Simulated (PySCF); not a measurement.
# Two-component Hartree-Fock for Fl (flerovium, neutral)

Start: [Rn] 5f14 6d10 7s2 7p2; 7p1/2 filled at m_j = -1/2, +1/2. Calculated with PySCF 2.14 in dyall-v3z with one added diffuse shell each of s, p, d, f type (31s30p21d14f, 324 functions): generalised Hartree-Fock with the X2C-1e Hamiltonian and a Gaussian nucleus; spin-orbit coupling (SO) screened by Boettger's factors.

```tsv
spinor shell	electrons	ε, screened SO (eV)	weight of nominal j (screened SO)	rms radius, screened SO (bohr)
1s1/2	2	-201554.9	1.000	0.0104
2s1/2	2	-41556.4	1.000	0.0429
2p1/2	2	-40469.1	1.000	0.0348
2p3/2	4	-28515.8	1.000	0.0478
3s1/2	2	-11297.0	1.000	0.111
3p1/2	2	-10771.1	1.000	0.104
3p3/2	4	-7849.8	1.000	0.129
3d3/2	4	-7049.5	1.000	0.111
3d5/2	6	-6555.2	1.000	0.117
4s1/2	2	-3313.5	1.000	0.236
4p1/2	2	-3054.7	1.000	0.233
4p3/2	4	-2209.4	1.000	0.278
4d3/2	4	-1812.3	1.000	0.271
4d5/2	6	-1674.7	1.000	0.283
4f5/2	6	-1150.7	1.000	0.261
4f7/2	8	-1110.5	1.000	0.266
5s1/2	2	-897.28	1.000	0.466
5p1/2	2	-778.87	1.000	0.475
5d3/2	4	-362.36	1.000	0.595
5d5/2	6	-326.63	1.000	0.621
6s1/2	2	-179.80	1.000	0.947
6p1/2	2	-134.44	1.000	1.01
5f5/2	6	-115.93	1.000	0.717
5f7/2	8	-107.98	1.000	0.733
6p3/2	4	-79.019	1.000	1.25
6d3/2	4	-23.851	1.000	1.61
6d5/2	6	-18.918	1.000	1.71
7s1/2	2	-18.014	1.000	2.37
7p1/2	2	-8.478	1.000	3.01
```

(1) Where does 5p3/2 lie, and what is the 5p spin-orbit splitting (screened SO)?

```json
{"quantity": "E (hartree)", "screened SO": "-49668.53993"}
{"quantity": "M_J", "screened SO": "0"}
{"quantity": "⟨J²⟩", "screened SO": "0.000"}
{"quantity": "⟨L²⟩", "screened SO": "2.380"}
{"quantity": "⟨S²⟩", "screened SO": "2.380"}
```

Breit and QED terms are absent; they matter most for the inner s and p1/2 levels.

Densities and radii are taken from the X2C orbitals without a picture-change correction, which distorts them close to the nucleus.

Answers

(1) At -535.71 eV, 243.16 eV above 5p1/2.

Cost: the PySCF run behind this needed 82 s of wall time on 8 threads of Intel Xeon Platinum 8488C. The host was shared with other jobs. Work shared with other runs, such as the integrals, isn't counted.
